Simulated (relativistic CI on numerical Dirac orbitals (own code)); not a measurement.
# Energy levels of Mc IV

Computed by Dirac-Coulomb-Breit CI, orbitals from a KLI potential per configuration, QED by a radiative potential, valence Slater integrals scaled by 0.85, P86 correlation energy added to each configuration (own radial code, finite nucleus).

Configurations in the expansion (outside the closed core [Rn] 5f14): 6d¹⁰7s², 6d¹⁰7s7p, 6d¹⁰7s7d, 6d⁹7s²7p, 6d¹⁰7s7f, 6d⁹7s²6f, 6d¹⁰7s8s, 6d¹⁰7s8p, 6d¹⁰7s6f, 6d⁹7s²8s, 6d¹⁰7p7d, 6d¹⁰7s9s, 6d⁹7s²7d, 6d⁹7s²8p, 6d¹⁰7s8d, 6d¹⁰7s9p, 6d¹⁰7s5g, 6d¹⁰7s10s, 6d⁹7s²9s, 6d¹⁰7s9d, 6d¹⁰7s8f, 6d⁹7s²8d, 6d⁹7s²9p, 6d¹⁰7p², 6d⁹7p³, 6d⁹6f7p², 6d¹⁰7d², 6d⁹7p7d², 6d⁹6f7d², 6d¹⁰6f², 6d⁹6f²7p, 6d⁹6f³, 6d¹⁰7f², 6d⁹7p7f², 6d⁹6f7f², 6d¹⁰6f7p, 6d¹⁰7p7f, 6d⁹7p²7f, 6d⁹6f7p7f. Double excitations out of closed p, d and f shells are left out; levels of such configurations are missing from the list, as are those of other unlisted configurations, and high levels can miss mixing partners. These lack a partner that the ground configuration has and come out too high: 6d⁹7s²8s, 6d⁹7s²7d, 6d⁹7s²8p, 6d⁹7s²9s, 6d⁹7s²8d.

```csv
No.,Configuration,Term,J,E (cm⁻¹),%,Next component (%),Lifetime (s)
1,6d¹⁰7s²,¹S,0,0,99,1 6d¹⁰7p² ¹S,
2,6d¹⁰7s7p,³P°,0,73376,99,,
3,6d¹⁰7s7p,³P°,1,80678,76,21 ¹P°,3.25e-09
4,6d⁹7s²7p,³P°,2,108410,54,29 ³D°,4.98e-02
5,6d⁹7s²7p,³F°,3,112214,47,33 ¹F°,
6,6d¹⁰7s7p,³P°,2,143084,82,12 6d⁹7s²7p ³F°,3.33e-04
7,6d⁹7s²7p,³F°,2,146676,66,17 ¹D°,8.10e-04
8,6d¹⁰7s7p,¹P°,1,150168,43,19 ³P°,7.47e-10
9,6d⁹7s²7p,³D°,1,159274,35,29 6d¹⁰7s7p ¹P°,1.26e-10
10,6d⁹7s²7p,³F°,4,178204,98,1 6d⁹7p³ ³F°,2.94e-04
11,6d⁹7s²7p,¹D°,2,181682,50,36 ³P°,2.59e-04
12,6d⁹7s²7p,³D°,3,184423,71,26 ¹F°,2.29e-04
13,6d⁹7s²7p,¹P°,1,185281,66,26 ³P°,6.90e-11
14,6d¹⁰7p²,³P,0,190142,72,27 ¹S,1.64e-10
15,6d⁹7s²7p,³P°,0,213004,99,1 6d⁹7p³ ³P°,2.14e-04
16,6d⁹7s²7p,³F°,3,217487,50,40 ¹F°,1.79e-04
17,6d⁹7s²7p,³D°,1,218159,47,42 ³P°,5.97e-10
18,6d¹⁰7s8s,³S,1,220764,98,1 6d¹⁰7p² ³P,1.66e-10
19,6d⁹7s²7p,³D°,2,220796,54,22 ¹D°,1.85e-04
20,6d¹⁰7s8s,¹S,0,225361,99,,2.69e-10
21,6d¹⁰7s7d,¹D,2,234213,72,12 6d¹⁰7p² ¹D,5.10e-10
22,6d¹⁰7s7d,³D,1,235187,98,1 6d¹⁰7p² ³P,1.01e-10
23,6d¹⁰7s7d,³D,2,236622,84,6 6d¹⁰7p² ¹D,1.23e-10
24,6d¹⁰7s7d,³D,3,239253,98,1 6d⁹7s²8s ³D,2.00e-10
25,6d¹⁰7p²,³P,1,247271,97,1 6d¹⁰7s8s ³S,9.03e-11
26,6d¹⁰7s8p,³P°,0,247829,100,,3.59e-09
27,6d¹⁰7s8p,³P°,1,248413,71,28 ¹P°,1.64e-09
28,6d¹⁰7s6f,³F°,4,254976,97,1 6d⁹7s²6f ³F°,2.92e-08
29,6d¹⁰7p²,¹D,2,255007,43,32 ³P,7.62e-11
30,6d¹⁰7s6f,³F°,3,255274,96,1 ¹F°,1.84e-08
31,6d¹⁰7s6f,³F°,2,255429,97,1 6d⁹7s²6f ³F°,1.42e-08
32,6d¹⁰7s6f,¹F°,3,259552,97,1 ³F°,7.78e-09
33,6d⁹7s²8s,³D,3,259713,98,1 6d¹⁰7s7d ³D,1.83e-10
34,6d⁹7s²8s,¹D,2,260522,57,41 ³D,1.82e-10
35,6d¹⁰7s8p,³P°,2,265650,99,,9.30e-10
36,6d¹⁰7s8p,¹P°,1,267597,70,28 ³P°,6.46e-10
37,6d⁹7s²7d,³S,1,271576,52,42 ³P,9.77e-11
38,6d⁹7s²7d,³G,4,273797,51,44 ¹G,1.02e-10
39,6d⁹7s²7d,³D,2,274764,47,40 ³P,1.06e-10
40,6d⁹7s²7d,³F,3,276014,48,25 ³D,1.06e-10
41,6d⁹7s²7d,¹P,1,277281,58,23 ³D,1.74e-10
42,6d⁹7s²7d,³G,5,277637,100,,1.85e-10
43,6d⁹7s²7d,¹D,2,279754,54,32 ³P,1.91e-10
44,6d⁹7s²7d,³D,3,279857,55,40 ¹F,1.93e-10
45,6d⁹7s²7d,³F,4,280429,84,15 ¹G,1.95e-10
46,6d⁹7s²7d,³P,0,285269,57,34 ¹S,1.73e-10
47,6d⁹7s²8p,³P°,2,286707,53,32 ³D°,3.58e-09
48,6d⁹7s²8p,³F°,3,287050,45,34 ¹F°,3.56e-09
49,6d⁹7s²6f,³P°,0,289414,98,1 6d⁹6f7p² ³P°,
50,6d⁹7s²6f,³P°,1,290972,79,18 ³D°,
51,6d¹⁰7s9s,³S,1,291992,99,,3.24e-10
52,6d⁹7s²6f,³H°,6,292714,99,1 6d⁹6f7p² ³H°,
53,6d⁹7s²6f,³P°,2,292771,46,27 ³D°,
54,6d¹⁰7s9s,¹S,0,293469,90,7 6d⁹7s²7d ³P,5.13e-10
55,6d⁹7s²6f,³H°,5,294216,50,48 ¹H°,
56,6d⁹7s²6f,³F°,2,295813,36,30 ¹D°,
57,6d⁹7s²6f,³D°,3,295938,51,37 ³F°,
58,6d⁹7s²6f,³F°,4,296099,64,12 ¹G°,
59,6d⁹7s²8s,³D,1,296903,89,10 6d¹⁰7s8d ³D,1.81e-10
60,6d⁹7s²8s,³D,2,297496,55,40 ¹D,1.92e-10
61,6d⁹7s²6f,³G°,5,297640,84,10 ¹H°,
62,6d⁹7s²6f,¹G°,4,297962,43,40 ³G°,
63,6d¹⁰7s8d,³D,2,298563,63,34 ¹D,2.16e-10
64,6d¹⁰7s8d,³D,1,298679,90,10 6d⁹7s²8s ³D,2.11e-10
65,6d⁹7s²6f,¹F°,3,298834,49,19 ³G°,
66,6d¹⁰7s8d,³D,3,300394,99,,4.37e-10
67,6d¹⁰7s8d,¹D,2,300836,59,33 ³D,4.25e-10
68,6d¹⁰7s7f,³F°,2,302047,93,3 6d⁹7s²6f ¹D°,1.79e-09
69,6d¹⁰7s7f,³F°,4,302085,72,12 6d⁹7s²8p ³F°,1.58e-09
70,6d¹⁰7s7f,³F°,3,302394,86,5 6d⁹7s²6f ³F°,1.91e-09
```

Energies count from the lowest computed level; ° marks odd parity; lifetimes are radiative, by E1, M1, E2 decay to levels of this space only; some are left blank where a channel outside the calculation adds to the decay or the decay crosses a small, uncertain gap.

The mean weight of the leading LS term, summed over parents, in these 70 levels is 73 %, and that of the leading jj configuration (from the same eigenvectors) 89 %, so jj coupling describes them better and the LS labels are nominal.

For a near-neutral ion this model can misplace configurations by up to about 10,000 cm⁻¹ (more where the count of f electrons changes) and terms by 10 to 25 % of their spread. Rates follow the energies as ν³ (E1, M1) or ν⁵ (E2), so they and the lifetimes can be off by large factors. The fine structure of a lone outer electron comes out too small, for d and f at times inverted, and misplaced configurations move strength between like terms.

LS names give the leading component of a level, which can be under half, so a name can repeat, a term be missing and a line seem to break the LS rules.

The calculation behind this took 13 s (wall time) on one thread of Arm Neoverse V1. The host was shared with other jobs.
